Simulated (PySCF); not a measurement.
## Telling isomers of C$_{7}$H$_{7}$FOSi apart by NMR

Computational details: shieldings: GIAO PBE0/pcSseg-1, coordinates at the GFN2-xTB level, in PySCF (fast rotation and ring inversion assumed for equivalent nuclei, no relativistic terms, single conformer, no solvent model).

References, each an isolated molecule treated in the same way: 1H (σref 31.72) and 13C (σref 186.93) against TMS. Splittings of carbon signals by F and P are missing where no couplings were computed. Where no couplings were computed, multiplicities follow the n + 1 count of equivalent neighbours, and m marks all less simple cases (inequivalent or close neighbours, rings, F or P nearby). Shifts are as computed. Against solution values, carbons near 30 ppm lie about +3 ppm off and those near 130 ppm about +5 ppm. Of 1309 compounds with measured shifts, 239 miss one by over three times the rms of a fit or turn the order of signals round; such compounds aren't used in these exercises.

(1) Tabulate the signals of `CC#CC1=C(F)OC=C[SiH2]1`, `O=C(F)c1cccc([SiH3])c1` and their relative energies.

(2) What is the quickest way to tell CC#CC1=C(F)OC=C[SiH2]1 from O=C(F)c1cccc([SiH3])c1?

## Answers

(1) 
```tsv
SMILES	carbon types	δC	δH	E rel. (kcal/mol)
CC#CC1=C(F)OC=C[SiH2]1	4×C 2×CH 1×CH3	174.1, 158.6, 101.8, 100.7, 77.5, 69.8, 6.1	7.10 (m, 1H), 5.20 (m, 1H), 4.99 (m, 2H), 2.25 (s, 3H)	67.3
O=C(F)c1cccc([SiH3])c1	3×C 4×CH	166.0, 148.6, 147.7, 139.4, 137.3, 133.6, 128.6	8.78 (m, 1H), 8.43 (m, 1H), 8.16 (d, 1H), 7.79 (m, 1H), 4.63 (s, 3H)	0.0
```

Energies are electronic energies at PBE0/pcSseg-1 on these geometries, without zero-point or thermal terms, each for the one conformer computed, which needn't be the lowest.

(2) Both give the same number of carbon signals, but DEPT or the intensities differ. The first has a propargylic methyl carbon (CH3) at 6.1 ppm, the second a substituted aromatic carbon (C) at 137.3 ppm. Their most deshielded carbons lie at 174.1 and 166.0 ppm. In the proton spectra the most deshielded non-exchanging signals are 7.10 (m, 1H) and 8.78 (m, 1H).

Of two timed runs behind this (PBE0/pcSseg-1 NMR shielding; inputs of 17 atoms), the shorter took 47 s of wall time and the longer 78 s, on one thread of Arm Neoverse N1 or Intel Xeon Platinum 8488C. The hosts were shared with other jobs, which can slow a run.
